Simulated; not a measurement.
The numbers below are computed, except where a source is named.
Species: Xe IV. Configuration: [Kr] 4d10 5s2 5p3. Level of theory: scalar-relativistic Kohn-Sham, PBE, spin-polarised, spherical densities, finite nucleus; open shells are filled with parallel spins first (spin-orbit coupling, left out, can overturn this in heavy ions); Fermi nuclear charge, rms radius 4.7859 fm (a radial shooting solver on a logarithmic mesh with Libxc functionals).

Local quantities along the radius. ELF = 1/(1 + alpha^2) is the electron localisation function; alpha = (tau - tau_W)/tau_unif compares the Pauli kinetic energy density with that of the uniform gas (summed over spins); -r V(r) is the screened charge that the Kohn-Sham potential of spin up presents (atomic units); r v_xc is r times the local exchange-correlation potential of spin up (hartree bohr). tau is taken from the large components.

r (bohr)    ELF    alpha  -r V(r)   r v_xc
0.001421  0.999  0.02378    53.65  -0.1185
0.001628  0.999  0.02412    53.59  -0.1265
0.001881  0.999  0.02468    53.51  -0.1366
0.002155  0.999  0.02541    53.44  -0.1475
0.002488  0.999  0.02646    53.34  -0.1608
0.002851  0.999  0.02774    53.23  -0.1750
0.003292  0.999  0.02950    53.11  -0.1918
0.003802  0.999  0.03178    52.96  -0.2107
0.004356  0.999  0.03454    52.80  -0.2302
0.005031  0.999  0.03830    52.61  -0.2528
0.005764  0.998  0.04293    52.41  -0.2759
0.006657  0.998  0.04939    52.16  -0.3020
0.007626  0.997  0.05754    51.89  -0.3280
0.008808  0.995  0.06932    51.57  -0.3565
0.01009   0.993  0.08479    51.22  -0.3839
0.01165   0.988   0.1081    50.81  -0.4127
0.01346   0.980   0.1426    50.34  -0.4403
0.01542   0.965   0.1914    49.85  -0.4644
0.01781   0.932   0.2702    49.26  -0.4869
0.0204    0.871   0.3846    48.64  -0.5045
0.02356   0.756   0.5681    47.91  -0.5191
0.02699   0.602   0.8137    47.15  -0.5295
0.03117   0.440    1.128    46.25  -0.5379
0.03572   0.343    1.383    45.31  -0.5468
0.04125   0.321    1.454    44.23  -0.5680
0.04764   0.380    1.278    43.06  -0.6165
0.05458   0.496    1.008    41.87  -0.6850
0.06303   0.632   0.7628    40.51  -0.7629
0.07221   0.721   0.6226    39.11  -0.8267
0.0834    0.752   0.5746    37.52  -0.8749
0.09555   0.716   0.6297    35.91  -0.8978
0.1103    0.596   0.8229    34.11  -0.8984
0.1264    0.436    1.138    32.32  -0.8847
0.146     0.330    1.426    30.35  -0.8785
0.1686    0.359    1.336    28.35  -0.9328
0.1932    0.500    1.000    26.45   -1.041
0.2231    0.667   0.7073    24.42   -1.149
0.2556    0.752   0.5748    22.50   -1.209
0.2952    0.750   0.5768    20.50   -1.205
0.3382    0.630   0.7657    18.66   -1.135
0.3906    0.353    1.354    16.76   -1.021
0.4475    0.195    2.031    15.00  -0.9165
0.5168    0.281    1.600    13.35   -1.009
0.5968    0.576   0.8587    11.79   -1.168
0.6838    0.743   0.5875    10.36   -1.265
0.7897    0.763   0.5575    8.968   -1.282
0.9047    0.685   0.6775    7.804   -1.221
1.045     0.511   0.9788    6.765   -1.113
1.197     0.343    1.385    5.972   -1.015
1.382     0.301    1.523    5.341  -0.9764
1.584     0.431    1.148    4.944   -1.027
1.829     0.660   0.7172    4.616   -1.066
2.112     0.788   0.5184    4.323   -1.029
2.42      0.798   0.5029    4.046  -0.9043
2.795     0.708   0.6422    3.774  -0.7174
3.202     0.504   0.9917    3.617  -0.5976
3.698     0.220    1.881    3.546  -0.5405
4.237     0.057    4.081    3.450  -0.4491
4.893     0.008    11.33    3.300  -0.2996
5.606     0.001    36.81    3.172  -0.1720

On this mesh the ELF has minima near r = 0.041, 0.15, 0.45, 1.4 bohr, which separate the shells, and maxima near 0.0011 (1.00), 0.083 (0.75), 0.26 (0.75), 0.79 (0.76), 2.4 (0.80).

The run behind this took 0.19 s on one thread of Arm Neoverse V2. The host was shared with other jobs, which can slow a run.
